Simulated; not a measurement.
Reaction (ligand exchange at a Zn–S bond): `[BH2][Zn][S][SiH3]` + H–F → `[BH2][Zn][F]` + `[SiH3]S`

Isolated molecules relaxed with PBE0-D4/def2-TZVP; ΔE leaves out vibrations. CCSD(T)/CBS adds triple-zeta CCSD(T) − MP2 to the extrapolated MP2 energy (def2 sets, frozen cores). This one scheme is used for every species. DFT in def2-TZVPP. Scalar relativity is left out up to krypton. Each species was taken in one conformer, which may not be the lowest.

| level | ΔE (kJ/mol) | difference from CCSD(T)/CBS |
| --- | --- | --- |
| PBE-D4 | 19.0 | -5.4 |
| r2SCAN-D4 | 17.8 | -6.6 |
| PBE0-D4 | 27.0 | 2.6 |
| r2SCANh-D4 | 21.1 | -3.3 |
| BHLYP-D4 | 18.1 | -6.3 |
| ωB97X-V | 11.7 | -12.7 |
| ωB97M-V | 17.0 | -7.4 |
| B2PLYP | 10.5 | -13.9 |
| BLYP | -5.4 | -29.8 |
| r2SCAN | 16.3 | -8.1 |
| BHLYP | 9.0 | -15.4 |
| CAM-B3LYP | 0.9 | -23.5 |
| CCSD/def2-TZVPP | 18.0 | -6.4 |
| CCSD(T)/def2-TZVPP | 21.3 | -3.1 |
| SCS-MP2/def2-QZVPP | 18.0 | -6.4 |
| MP2/CBS(def2) | 30.2 | 5.8 |
| CCSD(T)/CBS | 24.4 | 0 |

Largest T1 diagnostic among the species: 0.016.

The D4 term adds +8.6 kJ/mol with B3LYP and +4.8 kJ/mol with PBE0; it sums over pairs of atoms, weighted by their polarisabilities, and B3LYP, whose exchange is more repulsive, gets the larger term. From r2SCAN to r2SCAN0 (25 % exact exchange), in def2-TZVPP and without D4, ΔE moves by +7.2 kJ/mol. In def2-TZVPP, CCSD(T) changes the Hartree–Fock value by +11.4 kJ/mol (the triples alone add +3.3 kJ/mol) and MP2 by +17.3 kJ/mol.

B3LYP here is the variant with VWN-RPA as its local correlation; programs differ in this.

Wall times of runs on species here (2 to 9 atoms): CCSD(T)/def2-QZVPP single point, 0.75 s on 2 threads; r2SCANh-D4/def2-TZVPP single point (4 runs), 0.45 to 5.5 s each on 2 to 4 threads; B97M-V/def2-TZVPP single point (4 runs), 0.45 to 7.5 s each on 2 to 4 threads; PBE0-D4/def2-TZVP vibrational analysis (4 runs), 1.2 s to 1.9 min each on 2 to 4 threads. They ran on AMD EPYC 7B13 or Arm Neoverse V2 (where recorded). Some hosts were shared, so the times are rough. The program was a development build.
